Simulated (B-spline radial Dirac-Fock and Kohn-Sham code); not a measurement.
**Compton profile of At⁷⁹⁺**

System: the At⁷⁹⁺ ion, configuration [He] 2s2 2p2.

The computed values come from a radial atomic solver: the impulse approximation on Dirac-Fock densities. pz is in atomic units of momentum; subshell profiles are per electron, for a selection of subshells; open shells are spread over both j values by their weights.

```tsv
pz	J total	J 1s1/2	J 2s1/2	J 2p3/2
0	0.1044	0.00834	0.0287	0.0159
1.2	0.1042	0.00834	0.0285	0.0159
1.4	0.1040	0.00833	0.0285	0.0159
1.6	0.1039	0.00833	0.0284	0.0159
1.8	0.1038	0.00833	0.0283	0.0159
2	0.1036	0.00833	0.0283	0.0159
2.5	0.1032	0.00832	0.0281	0.0159
3	0.1026	0.00832	0.0278	0.0159
4	0.1013	0.00830	0.0271	0.0159
5	0.09957	0.00827	0.0263	0.0158
7	0.09519	0.00821	0.0243	0.0158
10	0.08679	0.00807	0.0205	0.0155
15	0.07039	0.00775	0.0136	0.0143
20	0.05450	0.00733	0.00791	0.0122
30	0.03175	0.00630	0.00210	0.00733
40	0.01995	0.00518	0.000842	0.00368
60	0.009808	0.00321	0.000722	0.000802
100	0.002983	0.00111	0.000291	5.44e-05
```

J(0) = 0.1044. The 2s1/2 subshell gives the largest part, 55 %.

Mean momentum ⟨p⟩ by subshell (a.u.): 1s1/2 96.6, 2s1/2 35.8, 2p1/2 46.4, 2p3/2 39.3.
